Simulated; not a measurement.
A geometry optimisation was started from the structure below. H8O2Si3 (intended: SMILES O[Si](O)([SiH3])[SiH3]), H11 moved onto O1.

```xyz
13

O     -0.2651    -1.4207     1.2091
Si    -0.0516    -0.4518    -0.1913
O      0.2411    -1.4610    -1.5490
Si     1.6857     0.9168     0.1139
Si    -1.8881     0.7695    -0.5434
H     -1.0237    -2.0176     0.9881
H      0.3512    -0.8355    -2.3089
H      2.8992     0.1212     0.3504
H      1.4254     1.7804     1.2750
H      1.8647     1.7470    -1.0863
H     -0.0744    -0.6590     1.8601
H     -2.1257     1.6355     0.6208
H     -3.0387    -0.1248    -0.7384
```
Charge 0, spin multiplicity 1.

### Question
What does the optimisation end at, by B3LYP (VWN5)/def2-TZVP, restricted?

### Answer
After 30 energy evaluations the energy has fallen by 2.03 eV and it keeps the bonding that the shown geometry already has, which is not the intended one. The end point (C1): minimum.

Final geometry:
```xyz
13

O     -0.3552    -1.1238     1.1420
Si    -0.1425     0.0554    -0.4939
O      0.3420    -1.1882    -1.4966
Si     1.9083     1.0675     0.1303
Si    -2.2852     0.9369    -0.6852
H     -0.0816    -2.0411     0.9759
H     -0.3175    -1.4968    -2.1275
H      2.9015     0.0355     0.5264
H      1.6992     1.9929     1.2697
H      2.4494     1.8346    -1.0189
H     -1.3289    -1.1010     1.2435
H     -2.0624     1.4887     0.7208
H     -2.7271    -0.4606    -0.1863
```

Another start of this set ends 2.58 eV lower at this level (the intended structure, SMILES O[Si](O)([SiH3])[SiH3]; Cs). Bonds are judged by distance (1.2 times the sum of covalent radii, 1.32 for bridging hydrogen, 1.5 where pieces are held stiffly; atoms across a flat four-ring of two O, N, S or halogen bridges, and doubly bridged s-block atoms, are not joined).
